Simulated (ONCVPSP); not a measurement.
# Scattering properties, ONCV potential for plutonium (Pu)

- Element: plutonium (Pu)
- Generator: ONCVPSP 4.0.1
- Type: optimised norm-conserving Vanderbilt (ONCV)
- Functional: PBEsol
- Relativity: fully relativistic
- Frozen core: [Xe] 4f14 5d10
- Valence charge: 16
- Reference configuration: 5f6 6s2 6p6 7s1 (charge +1)
- Partial waves: 6s+7s: rc 2.60 bohr, ncon 4, nbas 8, qcut 6.1 1/bohr, 2 projectors; 6p: rc 1.65 bohr, ncon 3, nbas 7, qcut 5 1/bohr, 2 projectors, debl 1.6 Ha; d scattering state at 0.1 Ha: rc 2.70 bohr, ncon 5, nbas 8, qcut 4.1 1/bohr, 2 projectors, debl 0.9 Ha; 5f: rc 1.65 bohr, ncon 3, nbas 8, qcut 11.7 1/bohr, local
- Local potential: the f channel
- Core correction: none

Open shells are filled in proportion to 2j + 1.

In the d channel the program set the typed energies aside and used 0.050, 0.950 Ha (j = l + 1/2; the other j can differ).

The phase is arctan(r·R′/R) of the radial function R(r), unwrapped; energies in Ha, scanned from -4 to 5 Ha. A pole is an energy at which the radial function vanishes at the test radius. The pseudo phase is shifted by a multiple of π to meet the all-electron one at the reference energy, and phase errors are pseudo minus all-electron; the curves can meet again beyond the range given. Levels narrower than the energy grid can be missing from the lists of poles.

```json
{"channel": "s", "radius (bohr)": "2.63", "reference energy (Ha)": "-0.33", "poles, all-electron": "-1.94, 1.92", "poles, pseudo": "-1.94, 1.89", "unbroken range about the reference energy with phases within 0.05 rad": "below 3.3", "phase error 1 Ha above the reference energy (rad)": "-0.001"}
{"channel": "p3/2", "radius (bohr)": "1.67", "reference energy (Ha)": "-0.97", "poles, all-electron": "2.40", "poles, pseudo": "2.40", "unbroken range about the reference energy with phases within 0.05 rad": "the whole range", "phase error 1 Ha above the reference energy (rad)": "+0.000"}
{"channel": "p1/2", "radius (bohr)": "1.67", "reference energy (Ha)": "-1.33", "poles, all-electron": "1.01", "poles, pseudo": "1.01, 2.14", "unbroken range about the reference energy with phases within 0.05 rad": "below 2.1", "phase error 1 Ha above the reference energy (rad)": "+0.000"}
{"channel": "d5/2", "radius (bohr)": "2.75", "reference energy (Ha)": "0.05", "poles, all-electron": "-3.95, 0.53, 4.31", "poles, pseudo": "0.53, 2.10, 4.42", "unbroken range about the reference energy with phases within 0.05 rad": "-3.9 to 1.8", "phase error 1 Ha above the reference energy (rad)": "-0.000"}
{"channel": "d3/2", "radius (bohr)": "2.75", "reference energy (Ha)": "0.05", "poles, all-electron": "0.43, 4.14", "poles, pseudo": "0.43, 2.39, 4.31", "unbroken range about the reference energy with phases within 0.05 rad": "below 1.8", "phase error 1 Ha above the reference energy (rad)": "-0.000"}
{"channel": "f7/2", "radius (bohr)": "1.67", "reference energy (Ha)": "-0.28", "poles, all-electron": "0.57", "poles, pseudo": "0.57", "unbroken range about the reference energy with phases within 0.05 rad": "below 2.0", "phase error 1 Ha above the reference energy (rad)": "+0.002"}
{"channel": "f5/2", "radius (bohr)": "1.67", "reference energy (Ha)": "-0.32", "poles, all-electron": "0.49", "poles, pseudo": "0.57", "unbroken range about the reference energy with phases within 0.05 rad": "-0.5 to 1.6", "phase error 1 Ha above the reference energy (rad)": "+0.024"}
```

Note: ghosts flagged at negative energy: s at -186.6 eV, p3/2 at -17.5 eV; GHOST(+) flagged for p1/2 at 57.6 eV, d5/2 at 57.6 eV, d3/2 at 65.3 eV. A true bound ghost makes a file unfit for plane-wave use. The potential misses its own reference levels by up to 0.6 eV.

Phases in the d5/2 channel:

```json
{"E (Ha)": "-3.98", "all-electron": "1.401", "pseudo": "-1.728"}
{"E (Ha)": "-3.74", "all-electron": "-1.734", "pseudo": "-1.735"}
{"E (Ha)": "-3.50", "all-electron": "-1.742", "pseudo": "-1.742"}
{"E (Ha)": "-3.26", "all-electron": "-1.750", "pseudo": "-1.751"}
{"E (Ha)": "-3.02", "all-electron": "-1.760", "pseudo": "-1.761"}
{"E (Ha)": "-2.78", "all-electron": "-1.772", "pseudo": "-1.772"}
{"E (Ha)": "-2.54", "all-electron": "-1.785", "pseudo": "-1.786"}
{"E (Ha)": "-2.30", "all-electron": "-1.802", "pseudo": "-1.802"}
{"E (Ha)": "-2.06", "all-electron": "-1.823", "pseudo": "-1.823"}
{"E (Ha)": "-1.82", "all-electron": "-1.850", "pseudo": "-1.851"}
{"E (Ha)": "-1.58", "all-electron": "-1.888", "pseudo": "-1.888"}
{"E (Ha)": "-1.34", "all-electron": "-1.943", "pseudo": "-1.943"}
{"E (Ha)": "-1.10", "all-electron": "-2.033", "pseudo": "-2.033"}
{"E (Ha)": "-0.86", "all-electron": "-2.206", "pseudo": "-2.207"}
{"E (Ha)": "-0.62", "all-electron": "-2.642", "pseudo": "-2.643"}
{"E (Ha)": "-0.38", "all-electron": "-3.633", "pseudo": "-3.634"}
{"E (Ha)": "-0.14", "all-electron": "-4.279", "pseudo": "-4.279"}
{"E (Ha)": "0.10", "all-electron": "-4.524", "pseudo": "-4.524"}
{"E (Ha)": "0.34", "all-electron": "-4.647", "pseudo": "-4.647"}
{"E (Ha)": "0.58", "all-electron": "-4.729", "pseudo": "-4.729"}
{"E (Ha)": "0.82", "all-electron": "-4.798", "pseudo": "-4.798"}
{"E (Ha)": "1.06", "all-electron": "-4.870", "pseudo": "-4.870"}
{"E (Ha)": "1.30", "all-electron": "-4.964", "pseudo": "-4.965"}
{"E (Ha)": "1.54", "all-electron": "-5.123", "pseudo": "-5.128"}
{"E (Ha)": "1.78", "all-electron": "-5.502", "pseudo": "-5.552"}
{"E (Ha)": "2.02", "all-electron": "-6.497", "pseudo": "-7.050"}
{"E (Ha)": "2.26", "all-electron": "-7.250", "pseudo": "-10.120"}
{"E (Ha)": "2.50", "all-electron": "-7.510", "pseudo": "-10.594"}
{"E (Ha)": "2.74", "all-electron": "-7.628", "pseudo": "-10.743"}
{"E (Ha)": "2.98", "all-electron": "-7.696", "pseudo": "-10.821"}
{"E (Ha)": "3.22", "all-electron": "-7.741", "pseudo": "-10.870"}
{"E (Ha)": "3.46", "all-electron": "-7.775", "pseudo": "-10.906"}
{"E (Ha)": "3.70", "all-electron": "-7.801", "pseudo": "-10.934"}
{"E (Ha)": "3.94", "all-electron": "-7.824", "pseudo": "-10.957"}
{"E (Ha)": "4.18", "all-electron": "-7.844", "pseudo": "-10.977"}
{"E (Ha)": "4.42", "all-electron": "-7.863", "pseudo": "-10.996"}
{"E (Ha)": "4.66", "all-electron": "-7.882", "pseudo": "-11.014"}
{"E (Ha)": "4.90", "all-electron": "-7.901", "pseudo": "-11.033"}
```

The phases are scanned on a grid, which can step over a narrow ghost, so a range of agreement may be shorter than given.

The ONCVPSP run behind this took 6.1 s (wall time) on one thread (processor not recorded).
